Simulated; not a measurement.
Nudged elastic band run: F₃H₅OSi₂

The input (input.yaml):

```yaml
crystal:
  periodic: [false, false, false]
  atoms:
    - { symbol: Si, position_ang: [-0.39846, 0.657361, -0.142224] }
    - { symbol: O, position_ang: [-0.728744, 0.500913, 1.437286] }
    - { symbol: H, position_ang: [-0.125396, -0.010261, 1.993367] }
    - { symbol: F, position_ang: [0.688345, 1.79158, -0.447163] }
    - { symbol: F, position_ang: [-1.742933, 1.042937, -0.908176] }
    - { symbol: F, position_ang: [0.181904, -0.707538, -0.762171] }
    - { symbol: Si, position_ang: [1.583146, -2.756843, 1.423579] }
    - { symbol: H, position_ang: [0.289835, -3.35137, 0.993207] }
    - { symbol: H, position_ang: [2.499504, -2.584028, 0.266107] }
    - { symbol: H, position_ang: [2.21799, -3.616001, 2.46115] }
    - { symbol: H, position_ang: [1.322609, -1.41565, 2.036737] }
basis:
  gaussian: { orbitals: def2-SVP }
hamiltonian:
  xc: b3lyp
neb:
  order_check: false
  images: 5
  f_tol: 0.05
  max_iterations: 60
  final_atoms:
    - { symbol: Si, position_ang: [0.54967114, -0.20537428, -0.16902947] }
    - { symbol: O, position_ang: [-0.70914113, -0.8992941, 2.19875618] }
    - { symbol: H, position_ang: [-0.62507353, 0.01464185, 2.50867903] }
    - { symbol: F, position_ang: [1.22215811, 0.27262002, -1.56013472] }
    - { symbol: F, position_ang: [0.57882501, 1.12026169, 0.76816238] }
    - { symbol: F, position_ang: [-1.00956163, -0.46202824, -0.5427766] }
    - { symbol: Si, position_ang: [1.65498794, -2.05462687, 0.72217869] }
    - { symbol: H, position_ang: [0.70150668, -3.19126375, 0.82279485] }
    - { symbol: H, position_ang: [2.77532167, -2.43544122, -0.18740478] }
    - { symbol: H, position_ang: [2.20932952, -1.69379288, 2.05414468] }
    - { symbol: H, position_ang: [-1.56022379, -0.91460221, 1.73632875] }
  initial_path:
    images:
      - { positions_ang: [[-0.39846, 0.657361, -0.142224], [-0.728744, 0.500913, 1.437286], [-0.125396, -0.010261, 1.993367], [0.688345, 1.79158, -0.447163], [-1.742933, 1.042937, -0.908176], [0.181904, -0.707538, -0.762171], [1.583146, -2.756843, 1.423579], [0.289835, -3.35137, 0.993207], [2.499504, -2.584028, 0.266107], [2.21799, -3.616001, 2.46115], [1.322609, -1.41565, 2.036737]] }
      - { positions_ang: [[-0.27026202, 0.44389381, -0.08421275], [-0.50585223, 0.30804499, 1.64454918], [-0.40598046, -0.14137322, 2.11582504], [0.95768606, 1.22433802, -0.45163597], [-1.4263656, 1.13292066, -0.75733778], [-0.11439159, -0.89760771, -0.69966372], [1.50498703, -2.49519408, 1.20427843], [0.38435263, -3.29864326, 0.8516789], [2.52443028, -2.40316173, 0.16919321], [2.04160542, -3.0222924, 2.36707055], [1.09759048, -1.29982508, 1.99195391]] }
      - { positions_ang: [[-0.14206405, 0.23042663, -0.02620151], [-0.28296045, 0.11517698, 1.85181236], [-0.68656491, -0.27248545, 2.23828307], [1.22702711, 0.65709604, -0.45610893], [-1.1097982, 1.22290432, -0.60649956], [-0.41068718, -1.08767741, -0.63715644], [1.42682805, -2.23354517, 0.98497785], [0.47887026, -3.24591652, 0.7101508], [2.54935656, -2.22229546, 0.07227942], [1.86522084, -2.42858381, 2.2729911], [0.87257196, -1.18400015, 1.94717083]] }
      - { positions_ang: [[-0.01386607, 0.01695944, 0.03180974], [-0.06006868, -0.07769103, 2.05907554], [-0.96714937, -0.40359767, 2.36074111], [1.49636817, 0.08985406, -0.4605819], [-0.7932308, 1.31288798, -0.45566134], [-0.70698276, -1.27774712, -0.57464916], [1.34866908, -1.97189625, 0.76567728], [0.57338789, -3.19318977, 0.56862269], [2.57428283, -2.04142919, -0.02463437], [1.68883626, -1.83487521, 2.17891166], [0.64755345, -1.06817523, 1.90238774]] }
      - { positions_ang: [[0.17397967, -0.0571518, -0.03513666], [-0.27642616, -0.35155872, 2.10563575], [-0.85312409, -0.2641845, 2.41005375], [1.40496482, 0.15077604, -0.8270995], [-0.33587887, 1.24867922, -0.0477201], [-0.80784239, -1.00584083, -0.56402497], [1.45077537, -1.99947312, 0.75117775], [0.61609416, -3.19254777, 0.65334674], [2.64129578, -2.17276653, -0.07889117], [1.86233402, -1.78784777, 2.13732267], [-0.0883723, -1.01698422, 1.84703475]] }
      - { positions_ang: [[0.3618254, -0.13126304, -0.10208307], [-0.49278365, -0.62542641, 2.15219596], [-0.73909881, -0.12477132, 2.45936639], [1.31356146, 0.21169803, -1.19361711], [0.12147307, 1.18447046, 0.36022114], [-0.90870201, -0.73393454, -0.55340079], [1.55288165, -2.02705, 0.73667822], [0.65880042, -3.19190576, 0.7380708], [2.70830873, -2.30410388, -0.13314797], [2.03583177, -1.74082032, 2.09573367], [-0.82429804, -0.96579322, 1.79168175]] }
      - { positions_ang: [[0.54967114, -0.20537428, -0.16902947], [-0.70914113, -0.8992941, 2.19875618], [-0.62507353, 0.01464185, 2.50867903], [1.22215811, 0.27262002, -1.56013472], [0.57882501, 1.12026169, 0.76816238], [-1.00956163, -0.46202824, -0.5427766], [1.65498794, -2.05462687, 0.72217869], [0.70150668, -3.19126375, 0.82279485], [2.77532167, -2.43544122, -0.18740478], [2.20932952, -1.69379288, 2.05414468], [-1.56022379, -0.91460221, 1.73632875]] }
```

Launched with:

```bash
$ dft run input.yaml --threads 4 --pin off --max-ram 5120MiB --backend cpu --events-out ev --progress --plain --runs-dir out
```

Output, in part (warnings, iteration lines, the closing report on the highest movable image, with atoms numbered from 0):

```
NEB end point (image 0): max|allowed force component| = 1.995e-2 eV/Å (the criterion of neb.relax_end_points is 1.000e-2)
NEB end point (image 6): max|allowed force component| = 8.514e-3 eV/Å (the criterion of neb.relax_end_points is 1.000e-2)
NEB iter   1: max|band force component| = 7.490e1 eV/Å  barrier→ = 20.0279 eV  barrier← = 19.1044 eV  Δτ_max = 0.2000 Å  (171 SCF iters)
NEB iter   2: max|band force component| = 3.030e1 eV/Å  barrier→ = 7.2872 eV  barrier← = 6.3637 eV  Δτ_max = 0.2000 Å  (142 SCF iters)
NEB iter   3: max|band force component| = 1.508e1 eV/Å  barrier→ = 3.2555 eV  barrier← = 2.3320 eV  Δτ_max = 0.2000 Å  (140 SCF iters)
NEB iter   4: max|band force component| = 4.818e0 eV/Å  barrier→ = 3.0382 eV  barrier← = 2.1147 eV  Δτ_max = 0.2000 Å  (139 SCF iters)
NEB iter   5: max|band force component| = 2.120e0 eV/Å  barrier→ = 2.8598 eV  barrier← = 1.9363 eV  Δτ_max = 0.1940 Å  (138 SCF iters)
NEB iter   6: max|band force component| = 3.148e0 eV/Å  barrier→ = 2.7870 eV  barrier← = 1.8635 eV  Δτ_max = 0.1024 Å  (129 SCF iters)
NEB iter   7: max|band force component| = 1.891e0 eV/Å  barrier→ = 2.5143 eV  barrier← = 1.5908 eV  Δτ_max = 0.1984 Å  (130 SCF iters)
NEB iter   8: max|band force component| = 1.767e0 eV/Å  barrier→ = 1.9476 eV  barrier← = 1.0241 eV  Δτ_max = 0.1948 Å  (134 SCF iters)
NEB iter   9: max|band force component| = 1.274e0 eV/Å  barrier→ = 1.9282 eV  barrier← = 1.0047 eV  Δτ_max = 0.1277 Å  (124 SCF iters)
NEB iter  10: max|band force component| = 5.021e-1 eV/Å  barrier→ = 1.9114 eV  barrier← = 0.9879 eV  Δτ_max = 0.0958 Å  (125 SCF iters)
NEB iter  11: max|band force component| = 4.250e-1 eV/Å  barrier→ = 1.8788 eV  barrier← = 0.9553 eV  CI = image 4  Δτ_max = 0.1970 Å  (119 SCF iters)
NEB iter  12: max|band force component| = 2.425e0 eV/Å  barrier→ = 2.3524 eV  barrier← = 1.4289 eV  CI = image 4  Δτ_max = 0.1003 Å  (127 SCF iters)
NEB iter  13: max|band force component| = 2.795e0 eV/Å  barrier→ = 2.4411 eV  barrier← = 1.5176 eV  CI = image 4  Δτ_max = 0.1978 Å  (120 SCF iters)
NEB iter  14: max|band force component| = 2.886e0 eV/Å  barrier→ = 2.5846 eV  barrier← = 1.6611 eV  CI = image 4  Δτ_max = 0.1994 Å  (127 SCF iters)
NEB iter  15: max|band force component| = 2.792e0 eV/Å  barrier→ = 2.6294 eV  barrier← = 1.7059 eV  CI = image 4  Δτ_max = 0.2000 Å  (126 SCF iters)
NEB iter  16: max|band force component| = 2.281e0 eV/Å  barrier→ = 2.6289 eV  barrier← = 1.7054 eV  CI = image 4  Δτ_max = 0.2000 Å  (129 SCF iters)
NEB iter  17: max|band force component| = 1.633e0 eV/Å  barrier→ = 2.6381 eV  barrier← = 1.7146 eV  CI = image 4  Δτ_max = 0.2000 Å  (129 SCF iters)
NEB iter  18: max|band force component| = 1.183e0 eV/Å  barrier→ = 2.8380 eV  barrier← = 1.9145 eV  CI = image 4  Δτ_max = 0.2000 Å  (134 SCF iters)
NEB iter  19: max|band force component| = 1.991e0 eV/Å  barrier→ = 3.1264 eV  barrier← = 2.2029 eV  CI = image 4  Δτ_max = 0.1019 Å  (126 SCF iters)
NEB iter  20: max|band force component| = 1.948e0 eV/Å  barrier→ = 3.1144 eV  barrier← = 2.1909 eV  CI = image 4  Δτ_max = 0.2000 Å  (121 SCF iters)
NEB iter  21: max|band force component| = 3.169e0 eV/Å  barrier→ = 3.3569 eV  barrier← = 2.4334 eV  CI = image 4  Δτ_max = 0.1007 Å  (132 SCF iters)
NEB iter  22: max|band force component| = 1.856e0 eV/Å  barrier→ = 3.1900 eV  barrier← = 2.2665 eV  CI = image 4  Δτ_max = 0.1991 Å  (121 SCF iters)
NEB iter  23: max|band force component| = 1.478e0 eV/Å  barrier→ = 3.0283 eV  barrier← = 2.1048 eV  CI = image 4  Δτ_max = 0.1970 Å  (123 SCF iters)
NEB iter  24: max|band force component| = 1.085e0 eV/Å  barrier→ = 2.8487 eV  barrier← = 1.9252 eV  CI = image 4  Δτ_max = 0.1011 Å  (128 SCF iters)
NEB iter  25: max|band force component| = 7.299e-1 eV/Å  barrier→ = 2.8078 eV  barrier← = 1.8843 eV  CI = image 4  Δτ_max = 0.1980 Å  (121 SCF iters)
NEB iter  26: max|band force component| = 1.156e0 eV/Å  barrier→ = 2.8184 eV  barrier← = 1.8949 eV  CI = image 4  Δτ_max = 0.1003 Å  (126 SCF iters)
NEB iter  27: max|band force component| = 7.969e-1 eV/Å  barrier→ = 2.7602 eV  barrier← = 1.8367 eV  CI = image 4  Δτ_max = 0.1975 Å  (122 SCF iters)
NEB iter  28: max|band force component| = 5.855e-1 eV/Å  barrier→ = 2.7263 eV  barrier← = 1.8028 eV  CI = image 4  Δτ_max = 0.1958 Å  (129 SCF iters)
NEB iter  29: max|band force component| = 6.230e-1 eV/Å  barrier→ = 2.6727 eV  barrier← = 1.7492 eV  CI = image 4  Δτ_max = 0.0972 Å  (129 SCF iters)
NEB iter  30: max|band force component| = 6.329e-1 eV/Å  barrier→ = 2.6503 eV  barrier← = 1.7268 eV  CI = image 4  Δτ_max = 0.0965 Å  (115 SCF iters)
NEB iter  31: max|band force component| = 5.760e-1 eV/Å  barrier→ = 2.6494 eV  barrier← = 1.7259 eV  CI = image 4  Δτ_max = 0.1936 Å  (119 SCF iters)
NEB iter  32: max|band force component| = 5.391e-1 eV/Å  barrier→ = 2.6974 eV  barrier← = 1.7739 eV  CI = image 4  Δτ_max = 0.1914 Å  (122 SCF iters)
NEB iter  33: max|band force component| = 4.550e-1 eV/Å  barrier→ = 2.7348 eV  barrier← = 1.8114 eV  CI = image 4  Δτ_max = 0.1934 Å  (126 SCF iters)
NEB iter  34: max|band force component| = 5.757e-1 eV/Å  barrier→ = 2.7971 eV  barrier← = 1.8736 eV  CI = image 4  Δτ_max = 0.0974 Å  (125 SCF iters)
NEB iter  35: max|band force component| = 4.236e-1 eV/Å  barrier→ = 2.8142 eV  barrier← = 1.8907 eV  CI = image 4  Δτ_max = 0.1430 Å  (122 SCF iters)
NEB iter  36: max|band force component| = 7.785e-1 eV/Å  barrier→ = 2.8329 eV  barrier← = 1.9094 eV  CI = image 4  Δτ_max = 0.0734 Å  (120 SCF iters)
NEB iter  37: max|band force component| = 6.014e-1 eV/Å  barrier→ = 2.8026 eV  barrier← = 1.8791 eV  CI = image 4  Δτ_max = 0.1484 Å  (118 SCF iters)
NEB iter  38: max|band force component| = 2.460e-1 eV/Å  barrier→ = 2.7820 eV  barrier← = 1.8585 eV  CI = image 4  Δτ_max = 0.1558 Å  (126 SCF iters)
NEB iter  39: max|band force component| = 1.705e-1 eV/Å  barrier→ = 2.7752 eV  barrier← = 1.8517 eV  CI = image 4  Δτ_max = 0.2000 Å  (125 SCF iters)
NEB iter  40: max|band force component| = 1.864e-1 eV/Å  barrier→ = 2.7716 eV  barrier← = 1.8481 eV  CI = image 4  Δτ_max = 0.1000 Å  (125 SCF iters)
NEB iter  41: max|band force component| = 2.514e-1 eV/Å  barrier→ = 2.7713 eV  barrier← = 1.8478 eV  CI = image 4  Δτ_max = 0.0501 Å  (120 SCF iters)
NEB iter  42: max|band force component| = 1.816e-1 eV/Å  barrier→ = 2.7684 eV  barrier← = 1.8449 eV  CI = image 4  Δτ_max = 0.0500 Å  (119 SCF iters)
NEB iter  43: max|band force component| = 1.076e-1 eV/Å  barrier→ = 2.7659 eV  barrier← = 1.8424 eV  CI = image 4  Δτ_max = 0.0501 Å  (118 SCF iters)
NEB iter  44: max|band force component| = 8.666e-2 eV/Å  barrier→ = 2.7655 eV  barrier← = 1.8421 eV  CI = image 4  Δτ_max = 0.0500 Å  (116 SCF iters)
NEB iter  45: max|band force component| = 5.586e-2 eV/Å  barrier→ = 2.7634 eV  barrier← = 1.8400 eV  CI = image 4  Δτ_max = 0.0468 Å  (116 SCF iters)
NEB iter  46: max|band force component| = 8.591e-2 eV/Å  barrier→ = 2.7636 eV  barrier← = 1.8401 eV  CI = image 4  Δτ_max = 0.0235 Å  (118 SCF iters)
NEB iter  47: max|band force component| = 5.235e-2 eV/Å  barrier→ = 2.7623 eV  barrier← = 1.8388 eV  CI = image 4  Δτ_max = 0.0234 Å  (117 SCF iters)
NEB iter  48: max|band force component| = 5.394e-2 eV/Å  barrier→ = 2.7622 eV  barrier← = 1.8387 eV  CI = image 4  Δτ_max = 0.0117 Å  (116 SCF iters)
NEB iter  49: max|band force component| = 3.917e-2 eV/Å  barrier→ = 2.7621 eV  barrier← = 1.8386 eV  CI = image 4  Δτ_max = 0.0000 Å  (246 SCF iters)
Total energy: -26025.54889846 eV, -956.4212812679 hartree
Atom 0 at    -0.024766    -0.117299     0.035490 Å, force    -0.023398    -0.033905     0.043808 eV/Å
Atom 1 at    -0.048732    -0.240451     1.784120 Å, force    -0.014078     0.015728    -0.042937 eV/Å
Atom 2 at    -0.586037     0.423101     2.249524 Å, force     0.012796    -0.002355     0.018271 eV/Å
Atom 3 at     1.212330     0.607680    -0.736770 Å, force     0.015052     0.016984    -0.006916 eV/Å
Atom 4 at    -0.995585     1.209928     0.117190 Å, force     0.003825     0.005988    -0.005324 eV/Å
Atom 5 at    -1.035862    -1.029005    -0.859910 Å, force     0.002885    -0.000946    -0.004576 eV/Å
Atom 6 at     1.413692    -2.129819     0.471113 Å, force     0.003565     0.001496     0.015779 eV/Å
Atom 7 at     0.977205    -3.560540     0.415161 Å, force     0.002033     0.001919    -0.001137 eV/Å
Atom 8 at     2.906453    -2.147828     0.581458 Å, force    -0.001871    -0.002083    -0.005171 eV/Å
Atom 9 at     1.249912    -2.106658     2.175151 Å, force     0.001459    -0.002683    -0.000215 eV/Å
Atom 10 at     0.719190    -1.358010     2.119172 Å, force    -0.002267    -0.000142    -0.011581 eV/Å
Dipole moment:     0.263148    -0.437414     0.752212 e Å
```

It converged. Neighbouring images differ by up to 1.8 eV, so the band resolves the path poorly. A vibrational analysis at the climbing image gives one clearly imaginary mode, 685i cm⁻¹: a first-order saddle point. The orbitals stay closed-shell, which can raise the energy where a bond breaks towards radicals; this wasn't checked here.

Final band (atoms are numbered from 1 in the order of the input):

```tsv
image	path coordinate (Å)	energy (eV)	Si1–O2 (Å)	Si7–H11 (Å)	Si1–Si7 (Å)
0	0.00	0.00	1.62	1.50	4.25
1	1.56	0.01	1.62	1.50	4.17
2	3.12	0.08	1.62	1.49	4.12
3	4.67	0.94	1.64	1.45	3.38
4	6.23	2.76	1.75	1.95	2.51
5	8.46	1.18	2.73	2.85	2.35
6	10.68	0.92	2.77	3.56	2.33
```

The run took 7.1 min on 4 threads of Arm Neoverse V1, with other jobs on the host, peak memory 0.3 GiB.
